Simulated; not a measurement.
The numbers below are computed, except where a source is named.
Re2+, 73 electrons, occupied as [Xe] 4f14 5d5.

Code: a radial shooting solver on a logarithmic mesh with Libxc functionals. Model: Dirac Kohn-Sham, PBE, spin-unpolarised, spherical densities, finite nucleus; open shells fill j = l - 1/2 first; Fermi nuclear charge, rms radius 5.3698 fm.

Energy parts (hartree):
total: -16714.0880
kinetic: 18891.4308
electron-nucleus: -41762.7529
Hartree: 6489.7191
exchange-correlation: -332.4850

Orbitals (lengths in bohr, moments of r in powers of bohr; <r^-3> diverges for s and p1/2):
| orbital | occ. | eigenvalue (hartree) | <r^-3> | <r> | small-component weight |
|---|---|---|---|---|---|
| 1s1/2 | 2 | -2629.354 | - | 0.01804 | 8.02e-02 |
| 2s1/2 | 2 | -456.0698 | - | 0.07559 | 1.82e-02 |
| 2p1/2 | 2 | -436.5129 | - | 0.06246 | 1.83e-02 |
| 2p3/2 | 4 | -383.6079 | 17110 | 0.07054 | 1.65e-02 |
| 3s1/2 | 2 | -106.0366 | - | 0.1969 | 6.01e-03 |
| 3p1/2 | 2 | -97.28482 | - | 0.1870 | 5.96e-03 |
| 3p3/2 | 4 | -85.79588 | 3891 | 0.2019 | 5.43e-03 |
| 3d3/2 | 4 | -71.06353 | 674.2 | 0.1765 | 5.32e-03 |
| 3d5/2 | 6 | -68.56957 | 570.6 | 0.1811 | 5.17e-03 |
| 4s1/2 | 2 | -22.59511 | - | 0.4405 | 1.99e-03 |
| 4p1/2 | 2 | -18.93963 | - | 0.4450 | 1.90e-03 |
| 4p3/2 | 4 | -16.25941 | 908.7 | 0.4784 | 1.70e-03 |
| 4d3/2 | 4 | -10.25046 | 138.6 | 0.4934 | 1.50e-03 |
| 4d5/2 | 6 | -9.75519 | 114.8 | 0.5048 | 1.45e-03 |
| 5s1/2 | 2 | -3.71837 | - | 1.038 | 4.55e-04 |
| 5p1/2 | 2 | -2.61512 | - | 1.138 | 3.77e-04 |
| 5p3/2 | 4 | -2.21309 | 133.6 | 1.239 | 3.21e-04 |
| 4f5/2 | 6 | -2.19416 | 21.57 | 0.5763 | 1.05e-03 |
| 4f7/2 | 8 | -2.10187 | 20.53 | 0.5851 | 1.03e-03 |
| 5d3/2 | 4 | -0.79915 | 10.34 | 1.757 | 1.60e-04 |
| 5d5/2 | 1 | -0.76342 | 8.304 | 1.815 | 1.50e-04 |
| 6s1/2 | 0 | -0.73272 | - | 2.719 | 7.06e-05 |
| 6p1/2 | 0 | -0.52039 | - | 3.250 | 4.92e-05 |
| 6p3/2 | 0 | -0.47760 | 14.58 | 3.491 | 4.35e-05 |

The highest occupied level is 5d5/2 at -20.774 eV. Summed over all electrons, <r^2> = 42.20 bohr^2, which gives a Langevin (diamagnetic) susceptibility term of -33.4 x 10^-6 cm^3/mol. The density falls to 0.001 e/bohr^3 at r = 3.70 bohr. For comparison, the ionisation energy in NIST's Atomic Spectra Database is 27 eV (theoretical). In exact Kohn-Sham theory the highest level is minus the ionisation energy, but local and semilocal functionals leave it too shallow, through self-interaction and a potential that decays too fast; potentials with the right tail come closer.

Beside tabulated values, note that spin-unpolarised runs miss the spin-polarisation part of the exchange energy of open shells.

Cost: the run behind this took 0.21 s of wall time on one thread (processor not recorded).
